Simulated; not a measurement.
Kr III, 34 electrons, occupied as [Ar] 3d10 4s2 4p4. All-electron calculation, scalar-relativistic Kohn-Sham, TASK exchange with Perdew-Wang LDA correlation, spin-polarised, spherical densities, finite nucleus; open shells are filled with parallel spins first; meta-GGA in the generalised Kohn-Sham scheme; Fermi nuclear charge, rms radius 4.1884 fm. Program: a radial shooting solver on a logarithmic mesh with Libxc functionals.

Local quantities along the radius. ELF = 1/(1 + alpha^2) is the electron localisation function; alpha = (tau - tau_W)/tau_unif compares the Pauli kinetic energy density with that of the uniform gas (summed over spins). tau is taken from the large components.

r (bohr)	ELF	alpha
0.001395	1.000	0.01975
0.001846	1.000	0.01975
0.002423	1.000	0.02022
0.003206	1.000	0.02128
0.004242	0.999	0.02317
0.005568	0.999	0.02614
0.007367	0.999	0.03110
0.009748	0.998	0.03939
0.01279	0.997	0.05351
0.01693	0.993	0.08112
0.0224	0.981	0.1395
0.0294	0.932	0.2707
0.0389	0.738	0.5954
0.05147	0.403	1.216
0.06756	0.303	1.518
0.08939	0.505	0.9891
0.1183	0.747	0.5817
0.1552	0.765	0.5535
0.2054	0.472	1.057
0.2718	0.257	1.702
0.3567	0.545	0.9129
0.472	0.770	0.5471
0.6245	0.712	0.6356
0.8198	0.364	1.322
1.085	0.222	1.872
1.435	0.681	0.6849
1.884	0.828	0.4559
2.492	0.668	0.7055
3.298	0.190	2.067
4.329	0.009	10.44
5.727	0.000	101.5

On this mesh the ELF has minima near r = 0.068, 0.27, 0.95 bohr, which separate the shells, and maxima near 0.14 (0.79), 0.54 (0.77), 1.9 (0.83).

Run time: the run behind this took 0.3 s (wall time) on one thread (processor not recorded).
